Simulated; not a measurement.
Reactions of CH5FOSeSi, SMILES `F[SiH2]OC[SeH]`.

Computed with an electronic-structure code on PBE0-D4/def2-TZVP structures; ΔE is electronic, products minus reactants. CBS: MP2 limit from def2 TZ/QZ plus the TZ coupled-cluster correction, frozen cores. This one scheme is used for every species. For Se outer-core shells are correlated without core-valence functions, which leaves a few kJ/mol of doubt a bond. Scalar relativity is left out up to krypton. Each species was taken in one conformer, which may not be the lowest.

**Question.** Order these by ΔE at CCSD(T)/CBS, lowest first. (An estimate is asked.)
A. `F[SiH2]OC[SeH]` + `NBO` → `NB(O)[SeH]` + `CO[SiH2]F`
B. `F[SiH2]OC[SeH]` + `CC(O)F` → `CC(O)(F)[SeH]` + `CO[SiH2]F`
C. `F[SiH2]OC[SeH]` + `[AlH2][SH]` → `F[SiH2][S][AlH2]` + `OC[SeH]`
D. `F[SiH2]OC[SeH]` + `O[SiH2]F` → `F[SiH2]O[SiH2]F` + `OC[SeH]`
E. `F[SiH2]OC[SeH]` + `OPO` → `OP(O)[SeH]` + `CO[SiH2]F`
F. `F[SiH2]OC[SeH]` + `C=N` → `C=NC[SeH]` + `O[SiH2]F`
G. `F[SiH2]OC[SeH]` → `C[Se][SiH](O)F`
H. `F[SiH2]OC[SeH]` → `OC[SeH]` + `F[SiH]`

**Answer.** G (-158.0 kJ/mol), A (-79.6 kJ/mol), E (-67.2 kJ/mol), F (-35.8 kJ/mol), D (-16.9 kJ/mol), B (+4.8 kJ/mol), C (+39.4 kJ/mol), H (+315.0 kJ/mol).

Largest T1 diagnostic: 0.015, for `F[SiH]`.

Wall times of runs on species here (3 to 10 atoms): PBE0-D4/def2-TZVP relaxation (17 runs), 3 to 93 s each; PBE0-D4/def2-TZVP vibrational analysis (15 runs), 3.7 s to 3.9 min each. They ran on 2 to 4 threads of various AMD EPYC, Arm Neoverse and Intel Xeon processors (where recorded). Some hosts were shared, and the program was a development build.
